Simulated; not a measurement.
Isolated molecules relaxed with PBE0-D4/def2-TZVP; ΔE leaves out vibrations. CBS: MP2 limit from def2 TZ/QZ plus the TZ coupled-cluster correction, frozen cores. This one scheme is used for every species, atoms too. Functionals use def2-TZVPP. No spin–orbit coupling; open shells (•) take unrestricted orbitals. Spin–orbit coupling would lower the free atoms: a little for B, C, O. One conformer a species, not always the lowest.

`BCCO` → B• + 2 C• + 7 H• + O•  (atomization)

```tsv
level	ΔE (kcal/mol)
B97M-V	981.2
BHLYP-D4	957.4
PBE	993.3
CCSD/CBS(def2)	967.2
```

(1) What does CCSD(T)/CBS give? (Best estimate.)

(2) What do rigid-rotor, harmonic-oscillator terms from PBE0-D4/def2-TZVP frequencies (298.15 K, 1 bar) make of the CCSD(T)/CBS value? (Best estimate.)

Largest T1 diagnostic among the species: 0.014.

Answers

(1) Computed: +978.5 kcal/mol. The listed levels differ from it by 2.7, -21.1, 14.8, -11.3 kcal/mol.

(2) The program gave: ΔZPE = -56.4 kcal/mol, ΔH = +934.1 kcal/mol, ΔS = 1125 J/(mol·K), ΔG = +853.9 kcal/mol. Open shells count their whole term as degenerate.

From PBE to PBE0 (25 % exact exchange), in def2-TZVPP and without D4, ΔE moves by −13.1 kcal/mol: exact exchange takes away binding that semilocal exchange gives to molecules. The D4 term adds +5.7 kcal/mol with B3LYP and +2.9 kcal/mol with PBE0; it sums over pairs of atoms, weighted by their polarisabilities, and B3LYP, whose exchange is more repulsive, gets the larger term. In def2-TZVPP, CCSD(T) changes the Hartree–Fock value by +222.6 kcal/mol (the triples alone add +11.3 kcal/mol) and MP2 changes it by +235.0 kcal/mol; breaking electron pairs costs correlation energy, which Hartree–Fock lacks.

B3LYP here is the variant with VWN-RPA as its local correlation; programs differ in this.

For atomizations the MP2-based limit and the directly extrapolated one differ by several kJ/mol either way, and by 10 to 25 for some Ge, Se and Sn compounds, so smaller differences from it don't rank the levels.

Wall times of runs on species here (11 atoms): BHLYP-D4/def2-TZVPP single point, 1.6 s; PBE0-D4/def2-TZVPP single point, 1.6 s; B97M-V/def2-TZVPP single point, 4 s; PBE0-D4/def2-TZVP relaxation, 23 s; CCSD(T)/def2-TZVPP single point, 72 s; PBE0-D4/def2-TZVP vibrational analysis, 74 s. They ran on 2 threads of Intel Xeon 6975P-C. The hosts were shared, and the program was a development build.
